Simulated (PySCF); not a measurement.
Magnetic shielding above rings: a mixed set.

Probes without a nucleus sit at each ring's centroid and 1 Å off its mean plane on both sides; NICS is minus the shielding there, NICSzz its component along the normal. Level: GIAO PBE0/pcSseg-1 (PySCF, non-relativistic, gas phase) on the GFN2-xTB geometries, one conformer each. Atom numbers follow the mapped SMILES.

**Question.** Order these rings by mean NICS(1)zz, lowest (most negative) first (ppm).
A. ring C3–Si4–Si5–C6–Si9 in `[CH3:1][O:2][C@@H:3]1[SiH2:4][SiH2:5][C@@H:6]([C:7]#[N:8])[SiH2:9]1`
B. ring C4–C5–C6–C7–N8–C9 in `[CH3:1][N:2]([CH3:3])[c:4]1[cH:5][cH:6][cH:7][n:8][cH:9]1`
C. ring C2–C3–C4 in `[CH3:1][c:2]1[cH+:3][c:4]1[F:5]` (charge +1)
D. ring C3–N4–N5–C6–C7–C8 in `[CH3:1][CH2:2][c:3]1[n:4][n:5][cH:6][cH:7][c:8]1[CH3:9]`
E. ring P3–C4–C5–O6–C7–C8 in `[CH2:1]=[CH:2][P:3]1[CH2:4][CH2:5][O:6][CH2:7][CH2:8]1`
F. ring C2–C3–N4–Si5–C6 in `[CH3:1][C@@H:2]1[CH2:3][NH:4][SiH2:5][C@H:6]1[O:7][CH:8]=[O:9]`
G. ring C3–C4–C5 in `[CH3:1][NH:2][CH:3]1[CH2:4][CH2:5]1`

**Answer.** D (-27.8), B (-26.5), G (-21.8), C (-19.0), F (-1.4), A (0.2), E (3.1).

```json
{"SMILES": "CCc1nnccc1C", "ring": "6-membered ring with 2 N; formal bonds all aromatic", "NICS(0)": "-5.6", "NICS(1)": "-11.5", "NICS(1)zz": "-27.8", "HOMA": "0.96", "rms pucker (Å)": "0.00", "ring atoms with four or more neighbours": "0"}
{"SMILES": "CN(C)c1cccnc1", "ring": "6-membered ring with N; formal bonds all aromatic", "NICS(0)": "-7.6", "NICS(1)": "-10.7", "NICS(1)zz": "-26.5", "HOMA": "0.96", "rms pucker (Å)": "0.00", "ring atoms with four or more neighbours": "0"}
{"SMILES": "CNC1CC1", "ring": "3-membered carbocycle; formal bonds all single", "NICS(0)": "-43.0", "NICS(1)": "-8.7", "NICS(1)zz": "-21.8", "HOMA": "–", "rms pucker (Å)": "0.00", "ring atoms with four or more neighbours": "3"}
{"SMILES": "Cc1[cH+]c1F", "ring": "3-membered carbocycle; bonds drawn aromatic by RDKit's count", "NICS(0)": "-26.2", "NICS(1)": "-12.0", "NICS(1)zz": "-19.0", "HOMA": "0.94", "rms pucker (Å)": "0.00", "ring atoms with four or more neighbours": "0"}
{"SMILES": "C[C@@H]1CN[SiH2][C@H]1OC=O", "ring": "5-membered ring with N and Si; formal bonds all single", "NICS(0)": "-6.3", "NICS(1)": "-3.3", "NICS(1)zz": "-1.4", "HOMA": "–", "rms pucker (Å)": "0.17", "ring atoms with four or more neighbours": "4"}
{"SMILES": "CO[C@@H]1[SiH2][SiH2][C@@H](C#N)[SiH2]1", "ring": "5-membered ring with 3 Si; formal bonds all single", "NICS(0)": "-3.2", "NICS(1)": "-2.9", "NICS(1)zz": "0.2", "HOMA": "–", "rms pucker (Å)": "0.21", "ring atoms with four or more neighbours": "5"}
{"SMILES": "C=CP1CCOCC1", "ring": "6-membered ring with O and P; formal bonds all single", "NICS(0)": "-3.0", "NICS(1)": "-2.2", "NICS(1)zz": "3.1", "HOMA": "–", "rms pucker (Å)": "0.28", "ring atoms with four or more neighbours": "4"}
```

NICS(0) gives another order. The isotropic NICS(1) gives another order. HOMA uses Krygowski's 1993 parameters; it is left out where a ring has a four-coordinate atom, a triple bond, no multiple bond or a kind of bond without parameters. NICS(1) and NICS(1)zz are means over the two faces.

Cost: 7 timed runs behind this (PBE0/pcSseg-1 NMR shielding; inputs of 9 to 20 atoms) needed 11 to 61 s of wall time each (median 34 s), on one thread of Arm Neoverse V1 or Arm Neoverse V2 (where recorded). Some hosts were shared with other jobs.
